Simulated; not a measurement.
Species: Hf III. Configuration: [Xe] 4f14 5d0.5 6s1.5 (fractional occupations, a model configuration). All-electron calculation, scalar-relativistic Kohn-Sham, SCAN, spin-unpolarised, spherical densities, finite nucleus; meta-GGA in the generalised Kohn-Sham scheme; Fermi nuclear charge, rms radius 5.347 fm. Program: a radial shooting solver on a logarithmic mesh with Libxc functionals.

Normalised radial functions P(r) = r R(r), r in bohr:

```
   r/bohr * 6s (the largest magnitude, 0.672, reaches the edge; | marks zero)
 0.001726                             |*
 0.002701                             | *
 0.004262                             | *
  0.00667                             |  *
  0.01052                             |  *
  0.01647                             | *
  0.02578                            *|
  0.04068                         *   |
  0.06367                         *   |
   0.1005                             | *
   0.1572                             |     *
   0.2481                           * |
   0.3883                    *        |
   0.6077                             |    *
   0.9588                             |             *
    1.501                      *      |
    2.368  *                          |
    3.706         *                   |
    5.847                         *   |
    9.152                             *
```

6s: eigenvalue -19.496 eV, 5 radial nodes at r = 0.0227, 0.0902, 0.234, 0.540, 1.34 bohr, <r> = 2.88 bohr, 90 % of the charge inside 4.13 bohr.

The run behind this took 0.28 s of wall time on one thread (processor not recorded).
